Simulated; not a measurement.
Values are calculated unless marked as measured or tabulated.
Coulomb parameter of the 6d shell of the hassium ion Hs+ in the model configuration [Rn] 5f14 6d5.5 7s1.5, as a second difference U = [E(n + 0.25) + E(n - 0.25) - 2 E(n)] / (0.25)^2 with all orbitals relaxed. "Bare": the charge of the atom changes with n. "Screened": the 7s shell takes up the change at fixed total charge, which measures U(6d,6d) + U(7s,7s) - 2 U(6d,7s). Level of theory: scalar-relativistic Kohn-Sham, SCAN, spin-unpolarised, spherical densities, finite nucleus; meta-GGA in the generalised Kohn-Sham scheme; Fermi nuclear charge, rms radius 5.97 fm (estimated from 0.836 A^(1/3) + 0.57 fm) (a radial shooting solver on a logarithmic mesh with Libxc functionals).

| case | configuration | E - E(n) (eV) |
|---|---|---|
| start | [Rn] 5f14 6d5.5 7s1.5 | 0.000 |
| bare +0.25 | [Rn] 5f14 6d5.75 7s1.5 | -3.175 |
| bare -0.25 | [Rn] 5f14 6d5.25 7s1.5 | 3.777 |
| screened +0.25 | [Rn] 5f14 6d5.75 7s1.25 | 0.522 |
| screened -0.25 | [Rn] 5f14 6d5.25 7s1.75 | -0.498 |

U(bare) = 9.629 eV, U(screened by 7s) = 0.378 eV, against the Slater integral F0(6d,6d) = 12.536 eV with frozen orbitals.

Time and hardware: 5 timed runs behind this took 0.17 s of wall time each, on one thread (processor not recorded).
